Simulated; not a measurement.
Q: The roentgenium ion Rg12+ is in [Hg] 5f14 6p5. Method: scalar-relativistic Kohn-Sham, r2SCAN, spin-polarised, spherical densities, finite nucleus; meta-GGA in the generalised Kohn-Sham scheme; Fermi nuclear charge, rms radius of each element as measured or else 0.836 A^(1/3) + 0.57 fm; computed with a radial shooting solver on a logarithmic mesh with Libxc functionals. Open shells are filled with parallel spins first. One electron is removed from 6p, 5f, 5d, 6s in turn, with full relaxation. Which removal costs least, and what does each cost?

A: 6p 246.12 eV; 5f 269.07 eV; 6s 325.38 eV; 5d 468.45 eV. The 6p electron leaves first.

Cost: 5 timed runs behind this needed 0.37 to 0.38 s of wall time each (median 0.38 s), on one thread (processor not recorded).
